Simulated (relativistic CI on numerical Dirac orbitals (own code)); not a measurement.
Radial parameters of Fr³⁶⁺

Computed by Dirac-Coulomb-Breit CI, orbitals from a KLI potential per configuration, QED by a radiative potential, unscaled Slater integrals (own radial code, finite nucleus).

Slater integrals F^k, G^k are unscaled and averaged over j, outside the closed core [Ar] 3d10 4p6 4d10; ζ comes from projecting the Hamiltonian with its Breit term on Σ l·s of the shell.

- 4s2 4f5: F^2(4f,4f) = 310060, F^4(4f,4f) = 202550, F^6(4f,4f) = 148270, ζ(4f) = 22430 cm⁻¹; <r>(4f) = 0.3399, <r^2>(4f) = 0.132 (bohr units).
- 4s2 4f4 5s: F^2(4f,4f) = 312600, F^4(4f,4f) = 204310, F^6(4f,4f) = 149590, ζ(4f) = 22853, G^3(4f,5s) = 41101 cm⁻¹; <r>(4f) = 0.3376, <r^2>(4f) = 0.1301, <r>(5s) = 0.6112, <r^2>(5s) = 0.4168 (bohr units).
- 4s2 4f4 5p: F^2(4f,4f) = 312760, F^4(4f,4f) = 204430, F^6(4f,4f) = 149680, ζ(4f) = 22897, F^2(4f,5p) = 126180, G^2(4f,5p) = 36348, G^4(4f,5p) = 35112, ζ(5p) = 366980 cm⁻¹; <r>(4f) = 0.3374, <r^2>(4f) = 0.13, <r>(5p) = 0.6457, <r^2>(5p) = 0.4671 (bohr units).

Averages of the first 8 configurations, taken without configuration mixing, which lowers the lowest level and can move excited configurations by several eV; other configurations of the list can lie among them:

```csv
Configuration,Parity,States,Average energy above the lowest level (eV)
4s2 4f5,odd,2002,37.7
4s2 4f4 5s,even,2002,298.5
4s2 4f4 5p,odd,6006,407.9
4s2 4f3 5s2,odd,364,573.0
4s2 4f3 5s 5p,even,4368,678.8
4s 4f6,even,6006,943.5
4s2 4f3 5p2,odd,5460,791.8
4s2 4f4 6s,even,2002,766.2
```

The run behind this took 1.3 s of wall time on one thread (processor not recorded).
